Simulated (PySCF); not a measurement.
Run record: excited-state job, PF2Br, `FP(F)Br`.

Computed with TDDFT B3LYP/def2-SVPD, vertical, gas phase, core orbitals frozen in the response (PySCF 2.14.0, density-fitted response routines). Geometry: GFN2-xTB. The input is one job of a driver script: a line of settings, then coordinates in Å.

Command:
```bash
OMP_NUM_THREADS=1 python probes_run.py task.json out
```

Input:
```
{"job": {"kind": "uv", "xc": "B3LYP", "basis": "def2-SVPD", "nstates": 8, "ntriplets": 3}, "charge": 0, "multiplicity": 1}
F     -0.826279     1.168594    -0.202954
P     -0.163981    -0.002868     0.672715
F     -0.826873    -1.164104    -0.216184
Br     1.827367     0.003151    -0.276431
```

Output:
```
coarse grid: 24344 points
cycle   1  E = -3114.6681836372  dE = -6.077e-01  |g| = 6.925e-01  |ddm| = 2.336e+00
cycle   2  E = -3114.4704480453  dE =  1.977e-01  |g| = 1.276e+00  |ddm| = 1.514e+00
cycle   3  E = -3114.7586305739  dE = -2.882e-01  |g| = 6.842e-02  |ddm| = 9.022e-01
cycle   4  E = -3114.7593097552  dE = -6.792e-04  |g| = 3.446e-02  |ddm| = 1.300e-01
cycle   5  E = -3114.7596447780  dE = -3.350e-04  |g| = 1.108e-02  |ddm| = 5.553e-02
cycle   6  E = -3114.7596681167  dE = -2.334e-05  |g| = 9.704e-04  |ddm| = 1.178e-02
cycle   7  E = -3114.7596683280  dE = -2.114e-07  |g| = 2.197e-04  |ddm| = 1.472e-03
final grid: 48208 points
cycle   8  E = -3114.7595714575  dE = -2.790e-08  |g| = 2.203e-04  |ddm| = 8.824e-04
cycle   9  E = -3114.7595714502  dE =  7.265e-09  |g| = 2.657e-04  |ddm| = 5.651e-04
cycle  10  E = -3114.7595714724  dE = -2.211e-08  |g| = 4.548e-05  |ddm| = 3.440e-04
cycle  11  E = -3114.7595714728  dE = -4.293e-10  |g| = 4.806e-06  |ddm| = 5.114e-05
converged SCF energy = -3114.7595714728

Static polarisability (au): isotropic 48.626, principal 40.169 41.799 63.909

Singlet excitations
state   eV       nm        f      main configurations
  1   6.0352    205.4   0.00847   H->L+1 0.73, H-1->L 0.19
  2   6.0387    205.3   0.03756   H->L 0.68, H-2->L 0.20
  3   6.1665    201.1   0.00544   H-1->L 0.79, H->L+1 0.17
  4   6.4371    192.6   0.00602   H-1->L+1 0.61, H-2->L 0.36
  5   6.6722    185.8   0.01972   H-2->L+1 0.93
  6   7.0259    176.5   0.29083   H-2->L 0.36, H-1->L+1 0.26, H->L 0.17
  7   7.7106    160.8   0.08628   H->L+2 0.81
  8   7.9436    156.1   0.00073   H-1->L+2 0.99

Triplet excitations (Tamm-Dancoff, eV): 4.8403 5.0438 5.6702
```

The SCF starts on a coarse grid where the log names one; the energy can jump when the final grid takes over, and dE then counts from the start density on the new grid. H and L stand for HOMO and LUMO; the number after each pair is its weight.

Problem. Which computed singlet has the largest oscillator strength, and what do all of them sum to?

Solution. State 6 at 7.03 eV (176 nm), f = 0.291; the 8 states sum to 0.455.

Main results: HOMO -8.59 eV, LUMO -1.70 eV; lowest singlet 6.04 eV; lowest triplet 4.84 eV (Tamm–Dancoff); mean polarisability 48.6 au.

 The B3LYP/def2-SVPD calculation is non-relativistic and has no spin–orbit coupling, an omission that weighs most on bromine.

Rough CPU time on one thread of a shared machine: about 6 s.
Labels such as C1 count atoms from 1, the log's own numbers from 0.

Time and hardware: the TDDFT B3LYP/def2-SVPD run behind this (4 atoms in its input) took 6.6 s on one thread (processor not recorded).
